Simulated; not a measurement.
Input (CCSD(T)/STO-3G):

Input:
```yaml
crystal:
  periodic: [false, false, false]
  atoms:
    - {symbol: K, position_ang: [-0.00000000, -0.00000000, -2.65869666]}
    - {symbol: I, position_ang: [0.00000000, 0.00000000, 0.95311767]}
basis:
  gaussian:
    orbitals: STO-3G
total_charge: 1
magnetization: {spin_polarized: true, initial_magnetization: 1}
correlation: {method: ccsd_t, electrons: outside_noble_gas}
```

End of the output:

```
integrals: 0.02 GiB planned
439 factors; integrals over basis functions are off by at most 1.1e-4 eV
mean field: 0.16 GiB planned
mean field evaluation 1: about -202553.5341 eV, gradient 4.1e0 eV
mean field evaluation 2: about -202553.5345 eV, gradient 4.1e0 eV
mean field evaluation 4: about -202553.7466 eV, gradient 2.0e-1 eV
mean field evaluation 8: about -202553.7475 eV, gradient 2.1e-6 eV
mean field evaluation 16: about -202553.7475 eV, gradient 7.0e-7 eV
mean field evaluation 32: about -202553.7469 eV, gradient 7.9e-2 eV
mean field evaluation 64: about -202553.2058 eV, gradient 1.1e-4 eV
mean field evaluation 96: about -202553.2058 eV, gradient 2.4e-6 eV
mean field -202553.74745864 eV, -7443.7129232438 hartree, gradient 2.1e-6 eV, S^2 0.750892; 9 other end points of the search recorded, 0 dependent functions left out
determinant -202553.74745864 eV, -7443.7129232438 hartree, with singles and doubles -202553.77486975 eV, -7443.7139305835 hartree
determinant -202553.20584145 eV, -7443.6930191791 hartree, with singles and doubles -202553.22251207 eV, -7443.6936318132 hartree
32 core orbitals not correlated
reference -202553.74745864 eV, -7443.7129232438 hartree; 4, 3 occupied and 4, 5 virtual orbitals, 439 factors
second order -0.02081965 eV of doubles, -0.00000000 eV of singles
coupled cluster: 0.04 GiB planned
cycle   1  -0.02750531 eV  change   -2.7e-3 eV  update   3.6e-3
cycle   2  -0.02781244 eV  change   -3.1e-4 eV  update   1.4e-3
cycle   3  -0.02791392 eV  change   -1.0e-4 eV  update   6.8e-4
cycle   4  -0.02796488 eV  change   -5.1e-5 eV  update   2.5e-4
cycle   5  -0.02799211 eV  change   -2.7e-5 eV  update   1.1e-4
cycle   6  -0.02800389 eV  change   -1.2e-5 eV  update   4.1e-5
cycle   7  -0.02801026 eV  change   -6.4e-6 eV  update   1.5e-5
cycle   8  -0.02801146 eV  change   -1.2e-6 eV  update   3.1e-6
perturbative correction -0.00013609 eV, -0.0000050012 hartree
Total energy: -202553.77560619 eV, -7443.7139576472 hartree
```
